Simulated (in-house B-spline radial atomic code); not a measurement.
Lr5+: [Xe] 4f14 5d9 5f12 6s2 6p6 9p1 (an excited or competing configuration)

Computed with a B-spline radial code for spherical atoms: Dirac-Hartree-Fock, average of configuration, Fermi nucleus of rms radius 5.94651 fm.

Effective charges: Z_r = [3n² - l(l+1)]/(2<r>) from the radius, Z_e = n√(-2ε) from the energy, and Slater's rules. Values are occupation-weighted means over j. An effective charge above Z reflects the relativistic contraction of the inner shells.

| shell | electrons | ε (eV) | <r> (bohr) | Z_r | Z_e | Slater |
| --- | --- | --- | --- | --- | --- | --- |
| 1s | 2 | -154280 | 0.01143 | 131.22 | 106.48 | 102.70 |
| 2s | 2 | -30424 | 0.04703 | 127.58 | 94.58 | 98.85 |
| 2p | 6 | -24888 | 0.04526 | 110.46 | 85.54 | 98.85 |
| 3s | 2 | -8108.5 | 0.1233 | 109.53 | 73.24 | 91.75 |
| 3p | 6 | -6567.7 | 0.129 | 96.90 | 65.91 | 91.75 |
| 3d | 10 | -5147.8 | 0.1202 | 87.32 | 58.35 | 81.85 |
| 4s | 2 | -2311 | 0.2655 | 90.41 | 52.13 | 75.25 |
| 4p | 6 | -1795.5 | 0.2878 | 79.91 | 45.95 | 75.25 |
| 4d | 10 | -1264 | 0.3007 | 69.83 | 38.55 | 63.85 |
| 4f | 14 | -782.53 | 0.2896 | 62.16 | 30.34 | 52.45 |
| 5s | 2 | -624.29 | 0.5381 | 69.69 | 33.87 | 45.35 |
| 5p | 6 | -451.89 | 0.6046 | 60.37 | 28.82 | 45.35 |
| 5d | 9 | -265.63 | 0.6982 | 49.41 | 22.09 | 32.20 |
| 6s | 2 | -159.18 | 1.139 | 47.41 | 20.52 | 15.90 |
| 6p | 6 | -109.69 | 1.354 | 39.15 | 17.04 | 15.90 |
| 5f | 12 | -100.63 | 0.8945 | 35.21 | 13.60 | 22.15 |
| 9p | 1 | -16.049 | 7.561 | 15.94 | 9.77 | 6.00 |

The least bound orbital is 9p3/2 at -15.7 eV, and it is also the most diffuse (<r> = 7.724 bohr). The part-filled 5d shell lies below the filled 6p shell in orbital energy.

Spin-orbit splittings of the orbital energies (j = l + 1/2 above j = l - 1/2 when positive): 2p 6836 eV, 3p 1635 eV, 3d 304.4 eV, 4p 454.5 eV, 4d 79.63 eV, 4f 22.23 eV, 5p 120.6 eV, 5d 18.31 eV, 6p 24.81 eV, 5f 3.171 eV, 9p 1.044 eV.

For the 1s electron the small component carries 16.7 % of the norm, the zero-frequency Breit interaction raises the level by 766.2 eV, self-energy by 565.1 eV, and vacuum polarisation lowers it by 169.1 eV.

Cost: the run behind this needed 1.3 s of wall time on one thread (processor not recorded).
